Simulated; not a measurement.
CH5BClFSSi, SMILES `BCS[SiH](F)Cl`, relaxed with RKS PBE0-D4/def2-TZVP from a PBE-D4/def2-SVP geometry. The force threshold is 0.005 eV/Å; the program also tests the step.

Total charge 0; spin multiplicity 1.

Start:

```xyz
11

B    -0.788   -0.812   -0.954
C    -1.061   -0.973    0.576
S     0.819   -0.980    0.424
Si    1.271    1.127    0.152
F     2.635    1.362    1.016
Cl   -0.209    2.324    0.944
H    -0.767   -1.771   -1.697
H    -0.761    0.322   -1.413
H    -1.392   -0.136    1.213
H    -1.321   -1.962    0.994
H     1.574    1.499   -1.255
```

```csv
step,energy (eV),largest force (eV/Å),largest move (Å)
1,-35737.8881,1.206,0.000
2,-35737.9536,0.731,0.045
3,-35737.9672,0.172,0.031
4,-35737.9691,0.036,0.014
5,-35737.9694,0.015,0.003
6,-35737.9694,0.008,0.009
7,-35737.9694,0.004,0.006
```

End:

```xyz
11

B    -0.775   -0.808   -0.951
C    -1.049   -0.964    0.566
S     0.805   -0.958    0.439
Si    1.259    1.116    0.165
F     2.606    1.343    0.976
Cl   -0.172    2.319    0.958
H    -0.743   -1.757   -1.673
H    -0.750    0.305   -1.409
H    -1.392   -0.142    1.185
H    -1.311   -1.937    0.974
H     1.524    1.482   -1.231
```

Run time 48 s (4 threads of an Arm Neoverse V1 on a shared host); peak host memory 0.78 GiB.
